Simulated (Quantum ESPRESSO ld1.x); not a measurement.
All-electron atom: Cf3+ in [Xe] 4f14 5d10 5f9 6p6 6d2 (not the ground configuration). Method: scalar-relativistic Kohn-Sham, LDA (Slater exchange, Perdew-Zunger correlation), spin-polarised, spherical densities, point nucleus; open shells are filled with parallel spins first; computed with ld1.x of Quantum ESPRESSO 7.5.

Radial electron density D(r) = 4 pi r^2 rho(r):

r (bohr)  D(r) (e/bohr)  spin D(r)
0.001095          35.05  -0.000220
0.001472          49.09  -0.000301
0.001995          67.50  -0.000402
0.002704          89.41  -0.000509
0.003665          112.6  -0.000601
0.004967          132.8  -0.000650
0.006731          143.9  -0.000637
0.00905           142.2  -0.000610
0.01227           131.1  -0.000723
0.01662           126.3   -0.00109
0.02253           145.8   -0.00101
0.03053           182.6    0.00270
0.04138           195.0     0.0169
0.05608           167.0     0.0517
0.0754            159.2      0.128
0.1022            189.4      0.337
0.1385            164.3      0.839
0.1877            121.5       1.48
0.2544            141.2       1.31
0.3447            106.1      0.145
0.4635            54.22      0.658
0.6282            48.29       3.83
0.8513            32.98       5.56
1.154             17.21       4.39
1.564             9.788       2.74
2.119             3.956       1.52
2.849            0.9796      0.609
3.861            0.1358      0.118
5.233          0.008210    0.00799
7.092         0.0001322   0.000132

D(r) has 4 maxima, at r = 0.00747, 0.0385, 0.109, 0.265 bohr, and minima at 0.0156, 0.0680, 0.189 bohr, inside which lie 1.82, 10.73, 30.15 electrons.

The run behind this took 1.1 s of wall time on one thread (processor not recorded).
